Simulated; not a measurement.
An input meant for the cluster Ag₂F₂⁻ (charge -1, doublet).

```yaml
crystal:
  periodic: [false, false, false]
  atoms:
    - {symbol: Ag, position_ang: [1.266658, 0.467763, -0.036544]}
    - {symbol: Ag, position_ang: [-1.265698, -0.470603, 0.033653]}
    - {symbol: F, position_ang: [-3.213321, -1.186823, 0.095955]}
    - {symbol: F, position_ang: [3.212372, 1.189663, -0.093063]}
basis:
  gaussian: {orbitals: def2-TZVP}
total_charge: -1
magnetization: {spin_polarized: true, initial_magnetization: 7}
hamiltonian: {xc: {name: B97}}
scf: {omitted_lower_state_checks: [starts]}
```

```sh
$ dft run in.yaml --threads 4 --pin off --events-out ev --progress --plain --max-ram 3916MiB
```

Shortened log:

```
Functional definition: B97
1028 factors; their error is unknown
mean field evaluation 1: about -13408.3767 eV, gradient 5.1e1 eV
mean field evaluation 2: about -13299.9561 eV, gradient 1.7e2 eV
mean field evaluation 4: about -13416.9107 eV, gradient 2.5e1 eV
mean field evaluation 8: about -13419.4239 eV, gradient 2.9e0 eV
mean field evaluation 16: about -13420.1351 eV, gradient 3.5e0 eV
mean field evaluation 32: about -13420.3997 eV, gradient 2.1e-2 eV
mean field -13420.39968199 eV, -493.1905916395 hartree, gradient 2.0e-6 eV, S^2 15.759229; 0 other end points of the search recorded, 0 dependent functions left out
reference -13420.39974072 eV, -493.1905937979 hartree; 32, 25 occupied and 110, 117 virtual orbitals, 1028 factors
Total energy: -13420.39974072 eV, -493.1905937979 hartree
Checks for a lower state left out: starts
```

In this input the spin is set far too high (7 unpaired electrons typed, 1 in the doublet as meant). The run converged. The result belongs to that input, not to the species as meant.

In the def2 sets Ag takes a core potential; there is no spin–orbit coupling. The highest occupied level of an anion often lies above zero with these methods, and sets without diffuse functions describe the outer electron poorly.

Timing: the calculation behind this (4 atoms in its input) took 88 s on 4 threads of Arm Neoverse V2. The host was shared, and the program was a development build.
